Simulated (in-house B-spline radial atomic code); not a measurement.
Checks on a self-consistent run for Rn71+, [Ne] 3s2 (3p1/2)2 (3p3/2)1. Method: Dirac-Hartree-Fock, average of the jj configuration, Fermi nucleus of rms radius 5.6915 fm. Calculated with a B-spline radial code for spherical atoms.

```csv
orbital,q,ε (Eh),<1/r>,<r²>,small-component weight
1s1/2,2,-3873.11965,109.204,0.000314977,0.109
2s1/2,2,-890.79249,27.5692,0.00457927,0.025898
2p1/2,2,-867.05189,27.4286,0.00319309,0.025863
2p3/2,4,-762.93902,21.3188,0.0043078,0.022555
3s1/2,2,-356.56700,10.8572,0.0263256,0.010054
3p1/2,2,-348.05480,10.757,0.0234074,0.0099568
3p3/2,1,-320.57631,9.11907,0.0278964,0.0091251
```

Electron-electron repulsion V_ee = 1280.6072 hartree.

(1) What total energy follows from the eigenvalues?

(2) Does the Dirac virial theorem hold?

(3) What diamagnetic shielding (Lamb formula) and susceptibility (Langevin formula) do the radii give?

Results:

(1) The eigenvalues count the repulsion twice, so E = Σqε - V_ee = -16043.504 - 1280.607 = -17324.111 hartree; the run printed -17324.111.

(2) For a point nucleus E = -2c²Σq·w, with w the small-component weight. Here Σq·w = 0.46089 and c = 137.0360, so the ratio E/(-2c²Σq·w) is 1.000825; the finite nucleus accounts for the departure from 1.

(3) σ = (α²/3)Σq<1/r> = 466.026/(3·137.036²) = 8272.2 ppm, and χ = -0.79199×10⁻⁶·Σq<r²> = -0.1273×10⁻⁶ cm³/mol with Σq<r²> = 0.16077 bohr². Both are non-relativistic formulas without the paramagnetism of open shells; for so heavy an element the full relativistic shielding is larger by tens of per cent and can be twice as large.

Cost: the calculation behind this took 0.23 s on one thread (processor not recorded).
